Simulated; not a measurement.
Reaction (formal exchange of groups at the Si–O bond): `O[SiH2][O][ZnH]` + CH₄ → `C[SiH2][O][ZnH]` + H₂O

Isolated molecules relaxed with PBE0-D4/def2-TZVP; ΔE leaves out vibrations. CBS: MP2 limit from def2 TZ/QZ plus the TZ coupled-cluster correction, frozen cores. This one scheme is used for every species. DFT in def2-TZVPP. HSE06 is defined as in plane-wave codes. Scalar relativity is left out up to krypton. One conformer a species, not always the lowest.

`O[SiH2][O][ZnH]`:

```xyz
8

O    -1.021    0.876    0.229
Si    0.162    0.460   -0.857
O     0.927   -0.797   -0.205
Zn    0.566   -1.572    1.362
H    -1.598    1.613    0.027
H     1.083    1.613   -1.061
H    -0.459    0.103   -2.163
H     0.340   -2.296    2.669
```

CH₄:

```xyz
5

C     0.000    0.000    0.000
H    -0.162   -0.663   -0.849
H    -0.062   -0.573    0.925
H    -0.762    0.779    0.003
H     0.986    0.457   -0.079
```

`C[SiH2][O][ZnH]`:

```xyz
10

C     1.729   -0.126   -0.395
Si    0.130   -0.325    0.539
O    -1.097    0.342   -0.289
Zn   -2.815    0.737   -0.330
H     2.556   -0.576    0.163
H     1.674   -0.613   -1.372
H     1.960    0.930   -0.552
H     0.264    0.312    1.885
H    -0.124   -1.780    0.771
H    -4.278    1.101   -0.421
```

H₂O:

```xyz
3

O    -0.063   -0.060    0.379
H     0.758    0.205   -0.041
H    -0.694   -0.145   -0.338
```

```
             level  ΔE (kJ/mol)  difference from CCSD(T)/CBS
         r2SCAN-D4        118.1                          4.4
            B97M-V        120.2                          6.5
        r2SCAN0-D4        117.9                          4.2
          HSE06-D4        108.9                         -4.8
           ωB97X-V        115.9                          2.2
            B2PLYP        119.8                          6.1
           r2SCANh        118.5                          4.8
         CAM-B3LYP        121.3                          7.6
SCS-MP2/def2-QZVPP        118.3                          4.6
    CCSD/CBS(def2)        114.9                          1.2
       CCSD(T)/CBS        113.7                            0
```

Largest T1 diagnostic among the species: 0.015.

From BLYP to BHLYP (50 % exact exchange), in def2-TZVPP and without D4, ΔE moves by +6.8 kJ/mol. Leaving LDA and LC-ωPBE aside and taking each functional with its dispersion term where it has one, the values, not all of them listed here, spread over 17.5 kJ/mol, from revPBE-D4 to BHLYP-D4.

CCSD(T)/CBS has its own doubt, a few kJ/mol, so smaller differences from it don't rank the levels.

Wall-clock times of runs on species here (3 to 10 atoms): CCSD(T)/def2-TZVPP single point (2 runs), 0.3 to 0.55 s each on 2 threads; PBE-D4/def2-TZVPP single point (4 runs), 0.25 to 3.5 s each on 2 to 4 threads; r2SCAN-D4/def2-TZVPP single point (4 runs), 0.45 to 6.5 s each on 2 to 4 threads; wB97X-V/def2-TZVPP single point (4 runs), 0.5 to 11 s each on 2 to 4 threads; CCSD(T)/def2-QZVPP single point (2 runs), 1.4 to 4.8 s each on 2 threads; PBE0-D4/def2-TZVP vibrational analysis (4 runs), 0.8 s to 2.3 min each on 2 to 4 threads, plus one NVIDIA H100 GPU for one of the runs. They ran on AMD EPYC 7R13 or Intel Xeon 6975P-C (where recorded). Some hosts and some GPUs were shared, so the times are rough. The program was a development build.
